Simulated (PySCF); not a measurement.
Unknown compound

An unknown has the formula C$_{4}$H$_{11}$BO$_{2}$. Its calculated NMR data are:

$^{1}$H NMR (500 MHz, computed): δ 4.13 (br, 1H), 3.73 (s, 3H), 3.68 (t, J = 8.2 Hz, 2H), 1.43 (sext, J = 8.4 Hz, 2H), 0.87 (t, J = 8.5 Hz, 3H).

$^{13}$C{$^{1}$H} NMR (computed): δ 71.1 (CH2), 50.7 (CH3), 29.8 (CH2), 10.8 (CH3).

Theory: J couplings at B3LYP/pcJ-1 (spin–dipole term only in couplings to heteroatoms), σ from GIAO-PBE0/pcSseg-1, structure optimised with PBE0-D3(BJ)/def2-SVP, in PySCF 2.14.0 with density-fitted response routines (no solvent model, fast rotation and ring inversion assumed for equivalent nuclei, a single conformation, no relativistic terms).

Referencing at the same level of theory: TMS for $^{1}$H, $^{13}$C.

Choose the structure that fits.
A. CCOBOCC
B. COBOC(C)C
C. CC(C)(C)B(O)O
D. COBCCOC
E. CCCOBOC

Results:

E. 

- 4 carbon signals for 4 carbons: no two carbons are equivalent.
- Carbon types of the structure: 2 × CH2, 2 × CH3, leaving 1 H on heteroatoms.
- δC 71.1: sp3 CH2 bonded to O; the inductive effect lowers its shielding.
- δC 50.7: methyl carbon bonded to O; pulled downfield by the heteroatom.
- δC 29.8: sp3 CH2; a saturated carbon with 2 carbon neighbours and no heteroatom attached.
- δH 3.68: hydrogen on an sp3 CH2 bonded to O; its carbon carries O, which withdraws density.
- δH 0.87: hydrogen on a methyl carbon; far from electronegative atoms and π systems.
- The protons at 0.87 and 1.43 share a coupling of 8.5 Hz (vicinal).
- The protons at 1.43 and 3.68 share a coupling of 8.2 Hz (vicinal).

The others: COBOC(C)C would give 3 carbon signals, not 4; CCOBOCC would give 2 carbon signals, not 4; COBCCOC has carbons computed at 70.3, 62.7, 59.0, 27.5; CC(C)(C)B(O)O would give 2 carbon signals, not 4.

Hydrogens on boron are broadened and split by $^{11}$B (spin 3/2, 80 %) and 10B (spin 3). Multiplet labels drop couplings under 1 Hz and merge nearly equal ones. Unscaled 3J(H,H) at this level run about 10 % above measured values. Shifts are as computed. Against solution values, carbons near 30 ppm lie about +2 ppm off and those near 130 ppm about +5 ppm. Of 1313 compounds with measured shifts, 239 miss one by over three times the rms of a fit or turn the order of signals round; such compounds aren't used in these exercises. Chain 3J(H,H) values assume equally populated staggered rotamers: (2 J gauche + J anti)/3.

Wall times with 18 atoms in the input: PBE0/pcSseg-1 NMR shielding (5 runs), 17 to 39 s each; B3LYP/pcJ-1 indirect spin-spin coupling, 73 s. They ran on one thread of Arm Neoverse N1 or Arm Neoverse V2. The times give a sense of scale, and aren't a controlled comparison. The hosts were shared, so the times are rough.
